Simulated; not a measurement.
Input (RPA@PBE/def2-TZVPP):

Input:
```yaml
crystal:
  periodic: [false, false, false]
  atoms:
    - {symbol: Ca, position_ang: [-0.40944060, 0.54249696, -0.28492166]}
    - {symbol: Cl, position_ang: [1.85219330, 0.08664783, -1.37536649]}
    - {symbol: Cl, position_ang: [-1.37049847, -0.72487955, 1.71056845]}
basis:
  gaussian:
    orbitals: def2-TZVPP
hamiltonian:
  xc: pbe
total_charge: -1
magnetization: {spin_polarized: true, initial_magnetization: 1}
correlation: {method: rpa, electrons: outside_noble_gas}
```

End of the output:

```
WARN dft: RAYON_NUM_THREADS=1 ignored (pool sized by the plan → 1); use --threads N
Functional definition: PBE
integrals: 0.10 GiB planned
872 factors; integrals over basis functions are off by at most 6.0e-4 eV
mean field: 0.35 GiB planned
mean field evaluation 1: about -43473.4475 eV, gradient 8.3e0 eV
mean field evaluation 2: about -43473.4453 eV, gradient 8.3e0 eV
mean field evaluation 4: about -43473.6983 eV, gradient 1.2e0 eV
mean field evaluation 8: about -43473.7072 eV, gradient 1.9e-2 eV
mean field evaluation 16: about -43473.7072 eV, gradient 3.8e-6 eV
mean field -43473.70723928 eV, -1597.6292735065 hartree, gradient 3.8e-6 eV, S^2 0.750213; 1 other end points of the search recorded, 0 dependent functions left out
19 core orbitals not correlated
reference -43428.44880112 eV, -1595.9660565814 hartree; 9, 8 occupied and 92, 93 virtual orbitals, 872 factors
Total energy: -43446.95900238 eV, -1596.6462939311 hartree
```
